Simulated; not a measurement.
Reactions of BClFH3OSi, SMILES `O[SiH2]B(F)Cl`.

Computed with an electronic-structure code on PBE0-D4/def2-TZVP structures; ΔE is electronic, products minus reactants. CCSD(T)/CBS is the MP2 limit (def2-TZVPP, def2-QZVPP) plus CCSD(T) − MP2 in def2-TZVPP, frozen cores. This one scheme is used for every species, atoms too. Functionals use def2-TZVPP. Open shells (•) are unrestricted, without spin–orbit coupling. Spin–orbit coupling would lower the free atoms: a little for B, Cl, F, O, Si. Bonds to Br are less sure, by a few kJ/mol each and by 10 to 20 or more in all where they break to atoms, as the def2 sets lack core-valence functions. Scalar relativity is left out up to krypton. Each species was taken in one conformer, which may not be the lowest.

| reaction | CCSD/CBS(def2) (kJ/mol) | ωB97M-V (kJ/mol) | PBE-D4 (kJ/mol) | CCSD(T)/CBS(def2) (kJ/mol) |
| --- | --- | --- | --- | --- |
| `O[SiH2]B(F)Cl` + `CCO` → `CCOB(F)Cl` + `O[SiH3]` | -164 | -166 | -147 | -162 |
| `O[SiH2]B(F)Cl` + NH₃ → `NB(F)Cl` + `O[SiH3]` | -143 | -145 | -129 | -139 |
| `O[SiH2]B(F)Cl` + CH₄ → `CB(Cl)[SiH2]O` + H–F | 135 | 143 | 137 | 134 |
| `O[SiH2]B(F)Cl` + `CCC(C)O` → `CB(F)[SiH2]O` + `CCC(O)Cl` | 99 | 95 | 89 | 99 |
| `O[SiH2]B(F)Cl` + HCl → `FB(Cl)Cl` + `O[SiH3]` | -97 | -101 | -91 | -96 |
| `O[SiH2]B(F)Cl` + CH₄ → `C[SiH2]B(F)Cl` + H₂O | 88 | 89 | 81 | 86 |
| `O[SiH2]B(F)Cl` → B• + Cl• + F• + 3 H• + O• + Si• | 2898 | 2956 | 2992 | 2945 |
| `O[SiH2]B(F)Cl` + `[F][Al]([F])[Br]` → `O[SiH2]B(F)Br` + `[F][Al]([F])[Cl]` | 7 | 10 | 8 | 7 |

Largest T1 diagnostic: 0.014, for B•.

Wall-clock times of runs on species here (2 to 15 atoms): PBE-D4/def2-TZVPP single point (19 runs), 0.2 to 3.6 s each; CCSD(T)/def2-QZVPP single point (7 runs), 0.75 to 37 s each; PBE0-D4/def2-TZVP relaxation (19 runs), 0.65 to 92 s each; CCSD(T)/def2-TZVPP single point (19 runs), 0.25 s to 3.9 min each. They ran on 2 to 4 threads of various AMD EPYC, Arm Neoverse and Intel Xeon processors (where recorded). Some hosts were shared, so the times are rough. The program was a development build.
